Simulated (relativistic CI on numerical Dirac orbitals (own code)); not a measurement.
**Energy levels of Mt X**

These numbers are calculated, not measured: Dirac-Coulomb-Breit CI, orbitals from a KLI potential per configuration, model QED, unscaled Slater integrals (own radial code, finite nucleus).

Configuration list (outside the closed core [Xe] 4f14 5d10): 5f14 6s2 6p6, 5f14 6s2 6p5 6d, 5f13 6s2 6p6 6d, 5f14 6s2 6p5 6f, 5f13 6s2 6p6 7s, 5f14 6s2 6p5 7s, 5f14 6s 6p6 6d, 5f13 6s2 6p6 5g, 5f14 6s2 6p5 6g, 5f13 6s2 6p6 7p, 5f14 6s2 6p5 7p. Double excitations out of closed p, d and f shells are left out; levels of such configurations are missing from the list, as are those of other unlisted configurations, and high levels can miss mixing partners.

```csv
No.,Configuration,Term,J,E (cm⁻¹),%,Next component (%)
1,5f14 6s2 6p6,1S,0,0,100,
2,5f14 6s2 6p5 6d,3P°,0,335949,100,
3,5f14 6s2 6p5 6d,3P°,1,346549,77,22 3D°
4,5f14 6s2 6p5 6d,3F°,3,357245,57,33 1F°
5,5f14 6s2 6p5 6d,3D°,2,360114,56,18 3P°
6,5f14 6s2 6p5 6d,3F°,4,377010,99,1 5f13 6s2 6p6 6d 3F°
7,5f14 6s2 6p5 6d,1D°,2,383182,53,36 3P°
8,5f14 6s2 6p5 6d,3D°,3,397493,67,32 1F°
9,5f14 6s2 6p5 6d,1P°,1,426820,47,29 3D°
10,5f13 6s2 6p6 6d,3P°,2,438644,73,21 3D°
11,5f13 6s2 6p6 6d,3H°,5,445984,52,41 1H°
12,5f13 6s2 6p6 6d,3D°,3,452593,43,41 3F°
13,5f13 6s2 6p6 6d,3G°,4,455680,43,27 3F°
14,5f13 6s2 6p6 6d,3H°,6,474135,100,
15,5f13 6s2 6p6 6d,3P°,1,475221,69,28 3D°
16,5f13 6s2 6p6 6d,1D°,2,476095,37,22 3D°
17,5f13 6s2 6p6 6d,3H°,4,482321,62,36 3F°
18,5f14 6s2 6p5 7s,3P°,2,483345,82,12 5f13 6s2 6p6 6d 1D°
19,5f13 6s2 6p6 6d,3D°,3,484602,47,33 1F°
20,5f13 6s2 6p6 6d,3G°,5,486605,83,17 1H°
21,5f13 6s2 6p6 6d,1G°,4,486655,46,27 3F°
22,5f14 6s2 6p5 7s,1P°,1,487599,57,30 3P°
23,5f13 6s2 6p6 6d,3F°,2,488916,49,40 1D°
24,5f13 6s2 6p6 6d,3G°,3,496900,61,36 1F°
25,5f13 6s2 6p6 6d,3P°,0,504221,100,
26,5f13 6s2 6p6 6d,3D°,1,512286,69,24 3P°
27,5f13 6s2 6p6 6d,3H°,5,516143,47,43 1H°
28,5f13 6s2 6p6 6d,3D°,2,518958,50,36 3F°
29,5f13 6s2 6p6 6d,1P°,1,520710,68,9 5f14 6s2 6p5 6d 3D°
30,5f13 6s2 6p6 6d,3F°,3,523772,46,25 3G°
31,5f13 6s2 6p6 6d,3G°,4,525759,54,32 1G°
32,5f13 6s2 6p6 7s,3F°,4,582212,100,
33,5f13 6s2 6p6 7s,1F°,3,583512,54,46 3F°
34,5f14 6s2 6p5 7p,3P,1,583609,48,36 3S
35,5f14 6s2 6p5 7p,3D,2,585692,50,34 1D
36,5f13 6s2 6p6 7s,3F°,2,621107,99,
37,5f13 6s2 6p6 7s,3F°,3,622187,54,46 1F°
38,5f14 6s2 6p5 7p,3D,3,665688,96,3 5f13 6s2 6p6 7p 3D
39,5f14 6s2 6p5 6d,3F°,2,666459,72,22 1D°
40,5f14 6s2 6p5 7p,1P,1,667088,57,33 3S
41,5f14 6s2 6p5 7p,3P,2,673841,67,32 1D
42,5f13 6s2 6p6 7p,3G,4,685649,43,34 1G
43,5f13 6s2 6p6 7p,3D,3,685856,56,26 3F
44,5f14 6s2 6p5 7p,1S,0,685956,63,37 3P
45,5f14 6s2 6p5 6d,3P°,2,697264,44,38 3D°
```

Energies count from the lowest computed level; ° marks odd parity.

The mean weight of the leading LS term, summed over parents, in these 45 levels is 64 %, and that of the leading jj configuration (from the same eigenvectors) 92 %, so jj coupling describes them better and the LS labels are nominal.

At this charge transitions that keep the count of f electrons are usually good to a few per cent. Levels and lines within the n = 5 or 6 shells can be off by up to 10 % or somewhat more, and those that change n by about 2 %, since core polarisation is missing. Levels that differ in their count of f electrons can be misplaced by several ten thousand cm⁻¹, since the correlation energy of f electrons is missing or only estimated; rates across such gaps can be off by orders of magnitude.

LS names give the leading component of a level, which can be under half, so a name can repeat, a term be missing and a line seem to break the LS rules.

The calculation behind this took 2.2 s of wall time on one thread of Intel Xeon Platinum 8375C (Ice Lake). The host was shared, so the time is rough.
